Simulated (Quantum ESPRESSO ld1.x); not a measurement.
Fm V, 96 electrons, occupied as [Rn] 5f10. All-electron calculation, Dirac Kohn-Sham, BLYP, spin-unpolarised, spherical densities, point nucleus; open shells are shared between the two j in proportion to 2j + 1. Program: ld1.x of Quantum ESPRESSO 7.5.

Spin-orbit splittings of the eigenvalues, e(l+1/2) - e(l-1/2), with zeta = 2 splitting/(2l+1) and mean radii in bohr:

\begin{tabular}{lrrrrr}
shell & occ. & splitting (eV) & zeta (eV) & <r> j=l-1/2 & <r> j=l+1/2 \\ \hline
2p & 6 & 5858 & 3905 & 0.03948 & 0.05089 \\
3p & 6 & 1379 & 919.5 & 0.1208 & 0.1412 \\
3d & 10 & 264.4 & 105.8 & 0.1211 & 0.1270 \\
4p & 6 & 374.5 & 249.7 & 0.2759 & 0.3148 \\
4d & 10 & 66.33 & 26.53 & 0.3084 & 0.3195 \\
4f & 14 & 18.42 & 5.264 & 0.3022 & 0.3075 \\
5p & 6 & 97.34 & 64.89 & 0.5835 & 0.6646 \\
5d & 10 & 14.45 & 5.779 & 0.7250 & 0.7523 \\
5f & 10 & 2.203 & 0.6295 & 1.014 & 1.040 \\
6p & 6 & 16.78 & 11.18 & 1.345 & 1.573 \\
6d & 0 & 1.433 & 0.5733 & 2.081 & 2.164 \\
\end{tabular}

Run time: the run behind this took 1.2 s (wall time) on one thread of Intel Xeon at 2.6 GHz. The host was shared with other jobs, which can slow a run.
